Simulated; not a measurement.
Calculated with an electronic-structure code (gas phase, PBE0-D4/def2-TZVP geometries, no zero-point term in ΔE). CBS: MP2 limit from def2 TZ/QZ plus the TZ coupled-cluster correction, frozen cores. DFT in def2-TZVPP. One conformer a species, not always the lowest.

`O=CO[SiH2][SiH2]O` + `S[SiH](Cl)Cl` → `O[SiH2]S[SiH](Cl)Cl` + `O=CO[SiH3]`  (cleavage of the Si–Si bond)

CCSD(T)/CBS gives -78.0 kJ/mol.

Question: Another level gave -73.0 kJ/mol. Which?
A. ωB97M-V/def2-TZVPP
B. r2SCAN-D4/def2-TZVPP
C. PBE0/def2-TZVPP
D. MP2/def2-TZVPP

Answer: B. r2SCAN-D4 -73.0, PBE0 -66.6, MP2/def2-TZVPP -88.8, ωB97M-V -79.4 kJ/mol.

Largest T1 diagnostic among the species: 0.016.

The D4 term adds −4.5 kJ/mol with B3LYP and −2.3 kJ/mol with PBE0; it sums over pairs of atoms, weighted by their polarisabilities, and B3LYP, whose exchange is more repulsive, gets the larger term. From PBE to PBE0 (25 % exact exchange), in def2-TZVPP and without D4, ΔE moves by −5.2 kJ/mol.

B3LYP here is the variant with VWN-RPA as its local correlation; programs differ in this.

CCSD(T)/CBS has its own doubt, a few kJ/mol and more with outer-core shells, so smaller differences from it don't rank the levels.

Wall times of runs on species here: PBE0-D4/def2-TZVP vibrational analysis (2 runs), 68 to 78 s each. They ran on 2 threads of Arm Neoverse V2 (where recorded). Some shared hosts; development build.
